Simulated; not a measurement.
Question: Name a neutral molecule of Br, C, S and H with size of the dipole moment (B3LYP/def2-TZVPP) between 1.10 and 1.40 D and HOMO energy (B3LYP/def2-TZVPP) between -6.80 and -6.50 eV (PBE0-D4/def2-TZVP geometry).

Answer: `Brc1ccsc1` (1.33 D, -6.68 eV). Other molecules can fit too; these were computed, each in one conformer that needn't be the lowest.

B3LYP here is the variant with VWN-RPA as its local correlation; programs differ in this.

Wall times of runs on this molecule (9 atoms): PBE0-D4/def2-TZVPP single point, 4.8 s; PBE0-D4/def2-TZVP vibrational analysis, 3.9 min. They ran on 4 threads of Arm Neoverse V1. The hosts were shared, and the program was a development build.
